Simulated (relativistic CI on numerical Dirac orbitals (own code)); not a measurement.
**Electric-dipole lines of Lr28+**

Calculated at this level of theory: Dirac-Coulomb-Breit CI, orbitals from a KLI potential per configuration, model QED (radiative potential, 1s self-energy scaled to tabulated hydrogen-like ionisation energies), unscaled Slater integrals (own radial code, finite nucleus).

CI space (outside the closed core [Kr] 4d10 4f14): 5s²5p⁶5d⁷, 5s²5p⁶5d⁶5f, 5s²5p⁵5d⁸, 5s²5p⁴5d⁹, 5s²5p⁶5d⁶6s, 5s²5p⁶5d⁶5g, 5s5p⁶5d⁸, 5s²5p⁶5d⁶6p, 5s²5p⁶5d⁵5f6s, 5s²5p⁶5d⁵6s², 5p⁶5d⁹, 5s²5p⁶5d⁶6d, 5s²5p⁶5d⁵6p², 5s5p⁵5d⁹, 5s²5p⁶5d⁶7s, 5s5p⁶5d⁶6s². Levels of other configurations are missing.

| λ vac (Å) | Lower | Upper | A (s⁻¹) | log gf | S velocity/length |
| --- | --- | --- | --- | --- | --- |
| 68.983 | 5s²5p⁶5d⁷ ⁴F9/2 [5] | 5s²5p⁶5d⁶5f ²G°7/2 [186] | 4.64e+10 | -0.58 | 0.60 |
| 69.044 | 5s²5p⁶5d⁷ ⁴F7/2 [4] | 5s²5p⁶5d⁶5f ⁴P°5/2 [170] | 5.83e+10 | -0.60 | 0.68 |
| 69.298 | 5s²5p⁶5d⁷ ⁴F9/2 [5] | 5s²5p⁶5d⁶5f ⁴F°9/2 [178] | 1.05e+11 | -0.12 | 0.66 |
| 69.463 | 5s²5p⁶5d⁷ ⁴F7/2 [4] | 5s²5p⁶5d⁶5f ²F°7/2 [165] | 4.21e+10 | -0.61 | 0.66 |
| 69.496 | 5s²5p⁶5d⁷ ⁴P5/2 [7] | 5s²5p⁶5d⁶5f ⁴F°7/2 [180] | 2.10e+11 | 0.08 | 0.62 |
| 69.580 | 5s²5p⁶5d⁷ ⁴F7/2 [4] | 5s²5p⁶5d⁶5f ²F°7/2 [163] | 7.24e+10 | -0.38 | 0.60 |
| 69.755 | 5s²5p⁶5d⁷ ²H11/2 [9] | 5s²5p⁶5d⁶5f ²H°9/2 [191] | 5.17e+10 | -0.42 | 0.61 |
| 69.765 | 5s²5p⁶5d⁷ ⁴F7/2 [4] | 5s²5p⁶5d⁶5f ⁴F°9/2 [160] | 7.79e+10 | -0.25 | 0.61 |
| 70.084 | 5s²5p⁶5d⁷ ⁴F7/2 [4] | 5s²5p⁶5d⁶5f ⁴H°9/2 [155] | 3.96e+10 | -0.54 | 0.63 |
| 70.100 | 5s²5p⁶5d⁷ ²H11/2 [9] | 5s²5p⁶5d⁶5f ²G°9/2 [183] | 4.51e+10 | -0.48 | 0.58 |
| 70.138 | 5s²5p⁶5d⁷ ²H11/2 [9] | 5s²5p⁶5d⁶5f ²I°11/2 [182] | 2.02e+11 | 0.25 | 0.62 |
| 70.228 | 5s²5p⁶5d⁷ ⁴P5/2 [7] | 5s²5p⁶5d⁶5f ⁴P°5/2 [170] | 1.46e+11 | -0.19 | 0.60 |
| 70.245 | 5s²5p⁶5d⁷ ²P3/2 [2] | 5s²5p⁶5d⁶5f ²F°5/2 [58] | 5.46e+10 | -0.62 | 0.59 |
| 70.306 | 5s²5p⁶5d⁷ ²F7/2 [10] | 5s²5p⁶5d⁶5f ²H°9/2 [191] | 1.07e+11 | -0.10 | 0.60 |
| 70.314 | 5s²5p⁶5d⁷ ²H11/2 [9] | 5s²5p⁶5d⁶5f ⁴F°9/2 [178] | 5.64e+10 | -0.38 | 0.58 |
| 70.328 | 5s²5p⁶5d⁷ ⁴F9/2 [5] | 5s²5p⁶5d⁶5f ²F°7/2 [165] | 5.97e+10 | -0.45 | 0.58 |
| 70.337 | 5s²5p⁶5d⁷ ⁴P3/2 [6] | 5s²5p⁶5d⁶5f ⁴G°5/2 [167] | 1.26e+11 | -0.25 | 0.61 |
| 70.447 | 5s²5p⁶5d⁷ ⁴F9/2 [5] | 5s²5p⁶5d⁶5f ²F°7/2 [163] | 8.74e+10 | -0.28 | 0.57 |
| 70.510 | 5s²5p⁶5d⁷ ⁴F7/2 [4] | 5s²5p⁶5d⁶5f ²G°9/2 [150] | 3.00e+10 | -0.65 | 0.63 |
| 70.545 | 5s²5p⁶5d⁷ ²F7/2 [10] | 5s²5p⁶5d⁶5f ²G°7/2 [186] | 8.16e+10 | -0.31 | 0.55 |
| 70.546 | 5s²5p⁶5d⁷ ⁴P3/2 [6] | 5s²5p⁶5d⁶5f ⁴F°3/2 [162] | 9.13e+10 | -0.56 | 0.60 |
| 70.727 | 5s²5p⁶5d⁷ ⁴F9/2 [5] | 5s²5p⁶5d⁶5f ⁴H°11/2 [159] | 1.49e+11 | 0.13 | 0.62 |
| 70.745 | 5s²5p⁶5d⁷ ⁴F7/2 [4] | 5s²5p⁶5d⁶5f ⁴H°9/2 [148] | 5.11e+10 | -0.42 | 0.63 |
| 70.813 | 5s²5p⁶5d⁷ ⁴F7/2 [4] | 5s²5p⁶5d⁶5f ²D°5/2 [147] | 1.16e+11 | -0.28 | 0.56 |
| 70.820 | 5s²5p⁶5d⁷ ⁴F9/2 [1] | 5s²5p⁶5d⁶5f ²I°11/2 [48] | 1.87e+11 | 0.23 | 0.61 |
| 70.844 | 5s²5p⁶5d⁷ ²H11/2 [9] | 5s²5p⁶5d⁶5f ²K°13/2 [171] | 1.88e+11 | 0.30 | 0.61 |
| 70.895 | 5s²5p⁶5d⁷ ²F5/2 [11] | 5s²5p⁶5d⁶5f ²G°7/2 [186] | 5.88e+10 | -0.45 | 0.57 |
| 70.913 | 5s²5p⁶5d⁷ ²D5/2 [3] | 5s²5p⁶5d⁶5f ⁴F°7/2 [59] | 1.59e+11 | -0.02 | 0.60 |
| 70.964 | 5s²5p⁶5d⁷ ⁴F9/2 [5] | 5s²5p⁶5d⁶5f ⁴H°9/2 [155] | 3.62e+10 | -0.56 | 0.59 |
| 70.982 | 5s²5p⁶5d⁷ ²F7/2 [10] | 5s²5p⁶5d⁶5f ²F°5/2 [177] | 1.02e+11 | -0.33 | 0.66 |
| 71.087 | 5s²5p⁶5d⁷ ²D5/2 [3] | 5s²5p⁶5d⁶5f ²F°5/2 [58] | 1.05e+11 | -0.32 | 0.60 |
| 71.296 | 5s²5p⁶5d⁷ ⁴F7/2 [4] | 5s²5p⁶5d⁶5f ⁴G°7/2 [142] | 5.52e+10 | -0.47 | 0.60 |
| 71.501 | 5s²5p⁶5d⁷ ²P3/2 [2] | 5s²5p⁶5d⁶5f ⁴F°5/2 [50] | 7.48e+10 | -0.46 | 0.57 |
| 71.674 | 5s²5p⁶5d⁷ ⁴F9/2 [1] | 5s²5p⁶5d⁶5f ⁴F°9/2 [46] | 1.41e+11 | 0.04 | 0.60 |
| 71.687 | 5s²5p⁶5d⁷ ²D5/2 [3] | 5s²5p⁶5d⁶5f ²D°3/2 [53] | 1.06e+11 | -0.49 | 0.60 |
| 71.693 | 5s²5p⁶5d⁷ ²H11/2 [9] | 5s²5p⁶5d⁶5f ⁴F°9/2 [160] | 9.30e+10 | -0.14 | 0.54 |
| 71.886 | 5s²5p⁶5d⁷ ⁴F9/2 [1] | 5s²5p⁶5d⁶5f ⁴F°9/2 [45] | 1.86e+10 | -0.84 | 0.50 |
| 72.005 | 5s²5p⁶5d⁷ ²P3/2 [2] | 5s²5p⁶5d⁶5f ⁴P°1/2 [49] | 1.45e+11 | -0.65 | 0.50 |
| 72.207 | 5s²5p⁶5d⁷ ⁴F9/2 [5] | 5s²5p⁶5d⁶5f ⁴G°7/2 [142] | 6.85e+10 | -0.37 | 0.54 |
| 72.222 | 5s²5p⁶5d⁷ ²P3/2 [2] | 5s²5p⁶5d⁶5f ⁴D°3/2 [47] | 8.50e+10 | -0.58 | 0.70 |
| 72.859 | 5s²5p⁶5d⁷ ⁴F9/2 [1] | 5s²5p⁶5d⁶5f ⁴F°7/2 [42] | 1.05e+11 | -0.17 | 0.55 |
| 74.578 | 5s²5p⁶5d⁷ ⁴F9/2 [1] | 5s²5p⁶5d⁶5f ²G°7/2 [34] | 5.86e+10 | -0.41 | 0.53 |
| 75.930 | 5s²5p⁶5d⁷ ²D5/2 [3] | 5s²5p⁵5d⁸ ²D°5/2 [38] | 3.91e+10 | -0.69 | 0.77 |
| 77.659 | 5s²5p⁶5d⁷ ⁴F9/2 [1] | 5s²5p⁵5d⁸ ⁴D°7/2 [25] | 3.81e+10 | -0.56 | 0.55 |
| 79.003 | 5s²5p⁶5d⁷ ⁴F9/2 [1] | 5s²5p⁵5d⁸ ⁴F°9/2 [21] | 2.94e+10 | -0.56 | 0.64 |

Terms are leading LS components. Brackets give the number of a level in order of energy, since labels repeat. The list gives strong lines, with weight on those to low levels, among the lowest 200 of 2878 levels, so that lines to higher ones, which can be the strongest, are missing. Levels whose partners in the same complex of configurations lie outside the list can be far off, and so can their lines. Rates are taken at the computed energies, electric ones in the length gauge. A velocity-to-length ratio far from 1 marks an uncertain rate.

At this charge energies of transitions that change n are usually good to better than 1 %, and those within a shell (Δn = 0) to a few per cent. Terms inside the open d or f shell come out 10 to 20 % too wide with unscaled integrals.

LS names give the leading component of a level, which can be under half, so a name can repeat, a term be missing and a line seem to break the LS rules.

Run time: the calculation behind this took 1.7 s of wall time on one thread (processor not recorded).
